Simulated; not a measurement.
Reactions of CH6F2GeSi (`C[Si](F)(F)[GeH3]`).

Gas-phase electronic energies from the program, PBE0-D4/def2-TZVP geometries. CCSD(T)/CBS adds triple-zeta CCSD(T) − MP2 to the extrapolated MP2 energy (def2 sets, frozen cores). This one scheme is used for every species. DFT in def2-TZVPP. B3LYP here is the variant with VWN-RPA as its local correlation; programs differ in this. For Ge outer-core shells are correlated without core-valence functions, which leaves a few kJ/mol of doubt a bond. Scalar relativity is left out up to krypton. One conformer a species, not always the lowest.

| reaction | B2PLYP (kcal/mol) | B3LYP-D4 (kcal/mol) | ωB97X-V (kcal/mol) | MP2/CBS(def2) (kcal/mol) | CCSD(T)/CBS(def2) (kcal/mol) |
| --- | --- | --- | --- | --- | --- |
| `C[Si](F)(F)[GeH3]` + `[SiH3]N[SiH3]` → `[SiH3][N]([SiH3])[GeH3]` + `C[SiH](F)F` | -1.6 | -0.6 | -1.4 | -4.2 | -2.6 |
| `C[Si](F)(F)[GeH3]` → `C[Si]F` + `[F][GeH3]` | 70.5 | 71.4 | 74.0 | 77.1 | 74.1 |
| `C[Si](F)(F)[GeH3]` → `[CH3][GeH]([F])[SiH2]F` | 27.8 | 28.1 | 27.8 | 29.0 | 29.0 |
| `C[Si](F)(F)[GeH3]` → `F[CH](F)[GeH2][SiH3]` | 110.6 | 108.3 | 107.1 | 117.3 | 112.5 |
| `C[Si](F)(F)[GeH3]` + `CO[SiH2]Cl` → `CO[SiH](Cl)[GeH3]` + `C[SiH](F)F` | 0.7 | 0.8 | 0.9 | 0.1 | 0.4 |
| `C[Si](F)(F)[GeH3]` + `C=CCCO` → `C[Si](F)(F)CO` + `C=C[CH2][GeH3]` | -0.9 | -0.4 | 0.2 | -1.6 | -0.4 |
| `C[Si](F)(F)[GeH3]` + `NC(O)(O)F` → `N[C](O)(F)[GeH3]` + `C[Si](O)(F)F` | -21.8 | -20.8 | -19.3 | -24.3 | -22.2 |
| `C[Si](F)(F)[GeH3]` + H–F → `C[Si](F)(F)F` + GeH₄ | -39.5 | -37.3 | -38.0 | -37.4 | -37.2 |
| `C[Si](F)(F)[GeH3]` + `COB(F)Cl` → `CO[Si](C)(F)[GeH3]` + `FB(F)Cl` | 9.2 | 8.7 | 8.8 | 9.2 | 9.0 |
| `C[Si](F)(F)[GeH3]` + `O[SiH](O)CF` → `C[Si](F)(F)F` + `O[SiH](O)[CH2][GeH3]` | -63.5 | -60.4 | -61.4 | -69.6 | -65.7 |

Largest T1 diagnostic: 0.014, for `C[Si]F`.

Wall-clock times of runs on species here (2 to 15 atoms): PBE0-D4/def2-TZVPP single point (24 runs), 0.15 to 13 s each on 2 to 4 threads, plus one NVIDIA H100 GPU for 2 of the runs; PBE0-D4/def2-TZVP vibrational analysis (16 runs), 1.2 s to 4.8 min each on 2 to 4 threads, plus one NVIDIA H100 GPU for one of the runs. They ran on various AMD EPYC, Arm Neoverse and Intel Xeon processors (where recorded). Some hosts and some GPUs were shared, so the times are rough. The program was a development build.
